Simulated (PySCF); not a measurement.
Members of the series N+XY, Y = methyl; each row names its spin state. Isolated molecules, 0 K electronic values unless said otherwise. One relaxed conformer stands for each flexible species; it need not be the lowest. Strings in code marks are SMILES.

The highest occupied spin orbital from two functionals at the same geometries (B3LYP-D3(BJ)/def2-TZVP), both in PySCF: PBE-D3(BJ)/def2-TZVP and B3LYP-D3(BJ)/def2-TZVP. B3LYP has the VWN-RPA correlation part, as in Gaussian. 

| species | B3LYP-D3(BJ)/def2-TZVP (eV) |
|---|---|
| X = methyl, multiplicity 3 (`C[N+]C` (triplet; the order of the spin states depends on the level)) | -14.61 |
| X = cyano, multiplicity 3 (`C[N+]C#N` (lower triplet)) | -15.79 |
| X = ethynyl, multiplicity 3 (`C(#C)[N+]C` (lower triplet)) | -13.81 |
| X = mercapto, multiplicity 3 (`C[N+]S` (excited triplet; C–N–S–H torsion 106°)) | -13.60 |
| X = vinyl, multiplicity 3 (`C=C[N+]C` (triplet; the order of the spin states depends on the level; C–C–N–C torsion 180°)) | -12.90 |
| X = formyl, multiplicity 3 (`C(=O)[N+]C` (triplet; the order of the spin states depends on the level; C–N–C–O torsion 0°)) | -15.35 |

### Question
What does PBE-D3(BJ)/def2-TZVP give for each?

### Answer

- X = methyl, multiplicity 3 (`C[N+]C` (triplet; the order of the spin states depends on the level)): -13.13
- X = cyano, multiplicity 3 (`C[N+]C#N` (lower triplet)): -14.43
- X = ethynyl, multiplicity 3 (`C(#C)[N+]C` (lower triplet)): -12.69
- X = mercapto, multiplicity 3 (`C[N+]S` (excited triplet; C–N–S–H torsion 106°)): -12.36
- X = vinyl, multiplicity 3 (`C=C[N+]C` (triplet; the order of the spin states depends on the level; C–C–N–C torsion 180°)): -11.86
- X = formyl, multiplicity 3 (`C(=O)[N+]C` (triplet; the order of the spin states depends on the level; C–N–C–O torsion 0°)): -14.00
Over these rows, drawn at random from the members with no instability flagged (it was tested for open shells, ions and some series alone), PBE minus B3LYP-D3(BJ): mean +1.26 eV, from +1.04 eV to +1.48 eV.
